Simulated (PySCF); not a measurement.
**Magnetic susceptibility: `Fc1ccc(Br)o1`, C$_{4}$H$_{2}$BrFO**

Geometry:
```json
{"atom": "F1", "x (Å)": "-2.162", "y (Å)": "-1.360", "z (Å)": "0.086"}
{"atom": "C2", "x (Å)": "-1.049", "y (Å)": "-0.649", "z (Å)": "0.040"}
{"atom": "C3", "x (Å)": "-0.850", "y (Å)": "0.693", "z (Å)": "0.035"}
{"atom": "C4", "x (Å)": "0.561", "y (Å)": "0.853", "z (Å)": "-0.025"}
{"atom": "C5", "x (Å)": "1.073", "y (Å)": "-0.406", "z (Å)": "-0.049"}
{"atom": "Br6", "x (Å)": "2.827", "y (Å)": "-1.019", "z (Å)": "-0.126"}
{"atom": "O7", "x (Å)": "0.097", "y (Å)": "-1.339", "z (Å)": "-0.010"}
{"atom": "H8", "x (Å)": "-1.593", "y (Å)": "1.461", "z (Å)": "0.069"}
{"atom": "H9", "x (Å)": "1.110", "y (Å)": "1.771", "z (Å)": "-0.046"}
```

Level of theory: GIAO KT3/pcSseg-1 magnetisability, rotational g tensor and spin-rotation constants, non-relativistic, gas phase (PySCF). Geometry: GFN2-xTB.

The calculation is non-relativistic, which matters for the atoms heavier than Zn.

Q: What are the magnetisability and the molar susceptibility?

A: Isotropic -1194 × 10⁻³⁰ J/T², or -71.9 × 10⁻⁶ cm³/mol; principal values -1455, -1135, -992 × 10⁻³⁰ J/T², anisotropy 410 × 10⁻³⁰ J/T² (root of half the summed squared differences of the principal values). The susceptibility is in cgs units.

Q: Split it along the inertial axes a, b, c into diamagnetic and paramagnetic parts about the centre of mass, with the quadrupole moment.

A: 
```tsv
axis	χ (10⁻⁶ cm³/mol)	diamagnetic (10⁻⁶ cm³/mol)	paramagnetic (10⁻⁶ cm³/mol)	summed x² of all electrons (Å²)	quadrupole Θ (D Å)
a	-68.3	-284.0	215.7	280.7	+1.64
b	-59.8	-1237.0	1177.2	56.0	+2.35
c	-87.6	-1428.5	1340.9	10.9	-3.98
```
Anisotropies 2χaa − χbb − χcc = +10.8 and 2χbb − χaa − χcc = +36.3 × 10⁻⁶ cm³/mol. Θ is traceless in Buckingham's convention.

Q: And the rotational g tensor?

A: 
| axis | rotational constant (GHz) | g | nuclear part | electronic part |
| --- | --- | --- | --- | --- |
| a | 6.0753 | -0.0585 | 0.5572 | -0.6157 |
| b | 0.8861 | -0.0123 | 0.4778 | -0.4900 |
| c | 0.7733 | +0.0008 | 0.4879 | -0.4871 |

Asymmetric top; isotopes 79Br, 12C, 19F, 1H, 16O; no vibrational averaging.

Time and hardware: the PySCF run behind this (9 atoms in its input) took 23 s of wall time on one thread of Arm Neoverse V2, with a peak memory of 0.56 GiB. The host was shared, so the time is rough.
